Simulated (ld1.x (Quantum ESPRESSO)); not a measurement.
## silver (Ag): ultrasoft pseudisation with PBEsol, scalar-relativistic reference atom.

Input for ld1.x (Quantum ESPRESSO) 7.5:

```
&input
   title='Ag', zed=47., rel=1, dft='PBESOL', iswitch=3,
   config='[Kr] 4d10 5s1 5p0',
   nld=3, rlderiv=2.90, eminld=-6.0, emaxld=5.0, deld=0.02
 /
 &inputp
   pseudotype=3, tm=.true., lloc=-1, rcloc=2.45,
   nlcc=.false.,
   which_augfun='PSQ', rmatch_augfun_nc=.true.,
   file_pseudopw='Ag.UPF', file_wfcaegen='ae.wfc', file_wfcncgen='nc.wfc', file_beta='beta', file_chi='chi', file_wfcusgen='us.wfc'
 /
6
5S  1  0   1.00   0.00  2.10  2.65  0.0
5S  1  0   0.00   3.90  2.10  2.65  0.0
4P  2  1   6.00   0.00  1.35  1.45  0.0
5P  3  1   0.00   0.00  1.35  1.45  0.0
4D  3  2  10.00   0.00  1.15  1.30  0.0
4D  3  2   0.00   4.50  1.15  1.30  0.0
 &test
   configts(1)='4p6 4d10 5s1 5p0'
 /
```

Command:

```bash
ld1.x < Ag.in > Ag.out
```

The program printed (shortened: banner, matrices, multipoles, cross overlaps and the repeated all-electron block are left out):

```
Program LD1 v.7.5
     --------------------------- All-electron run ----------------------------

     Ag
     scalar relativistic calculation

     atomic number is 47.00
     dft =PBESOL   lsd =0 sic =0 latt =0  beta=0.20 tr2=1.0E-14
     Exchange-correlation= PBESOL
                           (   1   4  10   8   0   0   0)
     mesh =1237 r(mesh) =  99.46963 a.u. xmin = -7.00 dx = 0.01250
     1 Ry =  13.60569312 eV, c = 137.03599908

     n l     nl                  e(Ry)          e(Ha)          e(eV)
     1 0     1S 1( 2.00)     -1860.7139      -930.3570    -25316.3028
     2 0     2S 1( 2.00)      -273.9810      -136.9905     -3727.7009
     2 1     2P 1( 6.00)      -245.7977      -122.8988     -3344.2476
     3 0     3S 1( 2.00)       -50.2097       -25.1048      -683.1372
     3 1     3P 1( 6.00)       -40.9546       -20.4773      -557.2152
     4 0     4S 1( 2.00)        -6.9800        -3.4900       -94.9679
     4 1     4P 1( 6.00)        -4.3006        -2.1503       -58.5130
     3 2     3D 1(10.00)       -26.3487       -13.1744      -358.4925
     4 2     4D 1(10.00)        -0.5478        -0.2739        -7.4526
     5 0     5S 1( 1.00)        -0.3249        -0.1624        -4.4204
     5 1     5P 1( 0.00)        -0.0491        -0.0246        -0.6684

     final scf error:  4.3E-15 reached in  26 iterations

     Etot =  -10627.010055 Ry,   -5313.505027 Ha, -144587.837622 eV

     Ekin =   11039.570900 Ry,    5519.785450 Ha,  150201.013874 eV
     Encl =  -25693.276698 Ry,  -12846.638349 Ha, -349574.838074 eV
     Eh   =    4319.743760 Ry,    2159.871880 Ha,   58773.107973 eV
     Exc  =    -293.048017 Ry,    -146.524009 Ha,   -3987.121395 eV

     normalization and overlap integrals

     s(1S/1S) =  1.000000  <r> =   0.0311  <r2> =    0.0013  r(max) =   0.0202
     s(2S/2S) =  1.000000  <r> =   0.1350  <r2> =    0.0215  r(max) =   0.1136
     s(2P/2P) =  1.000000  <r> =   0.1177  <r2> =    0.0169  r(max) =   0.0907
     s(3S/3S) =  1.000000  <r> =   0.3688  <r2> =    0.1556  r(max) =   0.3328
     s(3P/3P) =  1.000000  <r> =   0.3678  <r2> =    0.1571  r(max) =   0.3246
     s(4S/4S) =  1.000000  <r> =   0.9118  <r2> =    0.9430  r(max) =   0.8186
     s(4P/4P) =  1.000000  <r> =   1.0010  <r2> =    1.1503  r(max) =   0.8714
     s(3D/3D) =  1.000000  <r> =   0.3459  <r2> =    0.1426  r(max) =   0.2725
     s(4D/4D) =  1.000000  <r> =   1.4189  <r2> =    2.5100  r(max) =   1.0381
     s(5S/5S) =  1.000000  <r> =   3.1342  <r2> =   11.4663  r(max) =   2.4902
     s(5P/5P) =  1.000000  <r> =   5.3545  <r2> =   35.4286  r(max) =   3.7616

     ------------------------ End of All-electron run ------------------------

     --------------------- Generating US pseudopotential ---------------------

      Generating local potential from pseudized AE potential:
      Matching radius rcloc =   2.4500

      Local pseudo, rcloc= 2.459 Estimated cut-off energy=     4.13 Ry
      Wfc-us  5S rcutus= 2.651  Estimated cut-off energy=     6.44 Ry
      Wfc-us  5S rcutus= 2.651  Estimated cut-off energy=    15.56 Ry
      Wfc-us  4P rcutus= 1.455  Estimated cut-off energy=    39.66 Ry
      Wfc-us  5P rcutus= 1.455  Estimated cut-off energy=    70.26 Ry
      Wfc-us  4D rcutus= 1.316  Estimated cut-off energy=    65.64 Ry
      Wfc-us  4D rcutus= 1.316  Estimated cut-off energy=    96.55 Ry

     Q pseudized with Bessel functions
     Expected ecutrho=     317.4212 due to l1=  2   l2=  2

     ------------------- End of pseudopotential generation -------------------

     Computing logarithmic derivative in   2.91136
     Computing logarithmic derivative in   2.91136
     Computing the partial wave expansion
     R is outside the sphere for l=    0 j= 0.00
     R is outside the sphere for l=    0 j= 0.00
     R is outside the sphere for l=    1 j= 0.00
     R is outside the sphere for l=    1 j= 0.00
     R is outside the sphere for l=    2 j= 0.00
     R is outside the sphere for l=    2 j= 0.00

     ---------------------- Testing the pseudopotential ----------------------

     Ag
     scalar relativistic calculation

     atomic number is 47.00   valence charge is 17.00
     dft =PBESOL   lsd =0 sic =0 latt =0  beta=0.20 tr2=1.0E-14
     mesh =1237 r(mesh) =  99.46963 xmin = -7.00 dx = 0.01250

     n l     nl             e AE (Ry)        e PS (Ry)    De AE-PS (Ry)
     2 1     4P   1( 6.00)       -4.30063       -4.30063       -0.00000
     3 2     4D   1(10.00)       -0.54776       -0.54776        0.00000
     1 0     5S   1( 1.00)       -0.32490       -0.32490        0.00000
     3 1     5P   1( 0.00)       -0.04913       -0.04913       -0.00000

     eps = 3.6E-15  iter =  3

     Etot =  -10627.010055 Ry,   -5313.505027 Ha, -144587.837622 eV
     Etotps =  -223.083019 Ry,    -111.541510 Ha,   -3035.199101 eV

     Ekin =     100.596309 Ry,      50.298155 Ha,    1368.682510 eV
     Encl =    -421.744469 Ry,    -210.872235 Ha,   -5738.125827 eV
     Ehrt =     198.551411 Ry,      99.275706 Ha,    2701.429568 eV
     Ecxc =     -22.873196 Ry,     -11.436598 Ha,    -311.205680 eV
     Epseu=     -77.613074 Ry,     -38.806537 Ha,   -1055.979671 eV

     ---------------------- End of pseudopotential test ----------------------
```

Generation and configuration tests took about 2.2 s on one core of a shared server CPU.

Transferability test of the new file with ld1.x, input:

```
&input
   title='Ag', zed=47., rel=1, dft='PBESOL', iswitch=2,
   config='[Kr] 4d10 5s1 5p0'
 /
 &test
   file_pseudo='Ag.UPF', nconf=8,
   configts(1)='4p6 4d10 5s1 5p0',
   configts(2)='4p6 4d10 5s0 5p0',
   configts(3)='4p6 4d9 5s0 5p0',
   configts(4)='4p6 4d8 5s0 5p0',
   configts(5)='4p6 4d10 5s0.5 5p0',
   configts(6)='4p6 4d9 5s1 5p0',
   configts(7)='4p6 4d7 5s0 5p0',
   configts(8)='4p6 4d9 5s2 5p0'
 /
```

```bash
ld1.x < Ag.test.in > Ag.test.out
```

Pseudopotential blocks of its output, shortened (energy terms left out; the distinct warnings before each block abridged to one line each):

```
     ---------------------- Testing the pseudopotential ----------------------

     n l     nl             e AE (Ry)        e PS (Ry)    De AE-PS (Ry)
     2 1     4P   1( 6.00)       -4.30063       -4.30063       -0.00000
     3 2     4D   1(10.00)       -0.54776       -0.54776        0.00000
     1 0     5S   1( 1.00)       -0.32490       -0.32490        0.00000
     3 1     5P   1( 0.00)       -0.04913       -0.04913       -0.00000

     eps = 3.6E-15  iter =  3

     Etot =  -10627.010055 Ry,   -5313.505027 Ha, -144587.837622 eV
     Etotps =  -223.083019 Ry,    -111.541510 Ha,   -3035.199101 eV

     ---------------------- End of pseudopotential test ----------------------

          ---------------------- Testing the pseudopotential ----------------------

     n l     nl             e AE (Ry)        e PS (Ry)    De AE-PS (Ry)
     2 1     4P   1( 6.00)       -4.90698       -4.90460       -0.00237
     3 2     4D   1(10.00)       -1.14970       -1.14916       -0.00054
     1 0     5S   1( 0.00)       -0.82558       -0.82623        0.00065
     3 1     5P   1( 0.00)       -0.45342       -0.45208       -0.00133

     eps = 3.5E-15  iter =  7

     Etot =  -10626.440783 Ry,   -5313.220392 Ha, -144580.092288 eV
     Etotps =  -222.513397 Ry,    -111.256699 Ha,   -3027.448998 eV
     dEtot_ae =       0.569272 Ry
     dEtot_ps =       0.569622 Ry,   Delta E=      -0.000350 Ry

     ---------------------- End of pseudopotential test ----------------------

          ---------------------- Testing the pseudopotential ----------------------

     n l     nl             e AE (Ry)        e PS (Ry)    De AE-PS (Ry)
     2 1     4P   1( 6.00)       -5.94656       -5.94820        0.00164
     3 2     4D   1( 9.00)       -2.12305       -2.12342        0.00036
     1 0     5S   1( 0.00)       -1.52198       -1.52102       -0.00096
     3 1     5P   1( 0.00)       -1.04282       -1.04629        0.00347

     eps = 2.5E-15  iter = 22

     Etot =  -10624.815478 Ry,   -5312.407739 Ha, -144557.978886 eV
     Etotps =  -220.888224 Ry,    -110.444112 Ha,   -3005.337384 eV
     dEtot_ae =       2.194577 Ry
     dEtot_ps =       2.194796 Ry,   Delta E=      -0.000219 Ry

     ---------------------- End of pseudopotential test ----------------------

          Warning: n=2, l=1 expected 0 nodes, found 1
     ---------------------- Testing the pseudopotential ----------------------

     n l     nl             e AE (Ry)        e PS (Ry)    De AE-PS (Ry)
     2 1     4P   1( 6.00)       -7.11152       -7.12136        0.00984  !
     3 2     4D   1( 8.00)       -3.21369       -3.21723        0.00354
     1 0     5S   1( 0.00)       -2.30154       -2.29551       -0.00603  !
     3 1     5P   1( 0.00)       -1.72883       -1.77307        0.04424  !

     eps = 4.1E-15  iter = 20

     Etot =  -10622.156167 Ry,   -5311.078084 Ha, -144521.797113 eV
     Etotps =  -218.226818 Ry,    -109.113409 Ha,   -2969.127114 eV
     dEtot_ae =       4.853888 Ry
     dEtot_ps =       4.856201 Ry,   Delta E=      -0.002314 Ry

     ---------------------- End of pseudopotential test ----------------------

          ---------------------- Testing the pseudopotential ----------------------

     n l     nl             e AE (Ry)        e PS (Ry)    De AE-PS (Ry)
     2 1     4P   1( 6.00)       -4.59070       -4.58969       -0.00101
     3 2     4D   1(10.00)       -0.83643       -0.83618       -0.00025
     1 0     5S   1( 0.50)       -0.56645       -0.56665        0.00020
     3 1     5P   1( 0.00)       -0.23895       -0.23850       -0.00045

     eps = 4.4E-15  iter = 15

     Etot =  -10626.788108 Ry,   -5313.394054 Ha, -144584.817875 eV
     Etotps =  -222.860985 Ry,    -111.430493 Ha,   -3032.178177 eV
     dEtot_ae =       0.221947 Ry
     dEtot_ps =       0.222034 Ry,   Delta E=      -0.000087 Ry

     ---------------------- End of pseudopotential test ----------------------

          ---------------------- Testing the pseudopotential ----------------------

     n l     nl             e AE (Ry)        e PS (Ry)    De AE-PS (Ry)
     2 1     4P   1( 6.00)       -5.22682       -5.23303        0.00621  !
     3 2     4D   1( 9.00)       -1.41528       -1.41774        0.00247
     1 0     5S   1( 1.00)       -0.93976       -0.93886       -0.00090
     3 1     5P   1( 0.00)       -0.53214       -0.53697        0.00483

     eps = 4.0E-15  iter = 14

     Etot =  -10626.042498 Ry,   -5313.021249 Ha, -144574.673336 eV
     Etotps =  -222.114471 Ry,    -111.057236 Ha,   -3022.021333 eV
     dEtot_ae =       0.967557 Ry
     dEtot_ps =       0.968548 Ry,   Delta E=      -0.000991 Ry

     ---------------------- End of pseudopotential test ----------------------
```

The test run then stopped with an error in chargeps: “negative rho”.
